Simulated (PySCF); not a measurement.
## A small calculation by hand: entropy of an ideal gas

In(H)2(OH)(OH2) (H5InO2), SMILES O.[OH][InH2] (of its parts, which are bonded in the computed structure), neutral, multiplicity 1.

Geometry optimised at B3LYP-D3(BJ)/def2-SVP. The def2 effective core potentials stand for the cores of In; spin–orbit coupling is left out.

B3LYP-D3(BJ)/def2-SVP in PySCF gives the harmonic wavenumbers 247, 250, 293, 351, 388, 450, 531, 563, 591, 607, 735, 1061, 1623, 1793, 1804, 3086, 3829, 3838 cm⁻¹ and the rotational temperatures 0.3948, 0.2295, 0.1569 K. The molar mass is 151.86 g/mol, the symmetry number 1, the spin multiplicity 1.

Q: Work out the entropy at 298.15 K and 1 atm in the rigid-rotor, harmonic-oscillator model.

A: 
Translation (Sackur–Tetrode at 1 atm): S = R[1.5 ln M + 2.5 ln T − 1.16487] = 171.4 J/(mol K).
Rotation: q = (√π/σ) T^1.5/√(θA θB θC) = 76500, S = R[ln q + 3/2] = 106.0 J/(mol K).
Vibration: with u = 1.4388 ν/T, each mode gives R[u/(e^u − 1) − ln(1 − e^−u)]:
```
ν (cm⁻¹)  modes     u  S (J/(mol K))
--------  -----  ----  -------------
247           1  1.19           7.33
250           1  1.21           7.24
293           1  1.41           6.09
351           1  1.69           4.86
388           1  1.87           4.22
450           1  2.17           3.33
531           1  2.56           2.45
563           1  2.72           2.17
591           1  2.85           1.95
607           1  2.93           1.83
735           1  3.55           1.12
1061          1  5.12           0.31
1623          1  7.83           0.03
1793          1  8.65           0.01
1804          1  8.71           0.01
```
The stiffer modes add less than 0.005 each. Sum 42.9 J/(mol K).
Spin: R ln 1 = 0.0 J/(mol K).
Total 320.3 J/(mol K); the program's own thermochemistry gives 320.3. Translation makes up 54 % and vibration 13 %. Anharmonicity, hindered rotation and orbital degeneracy are left out.
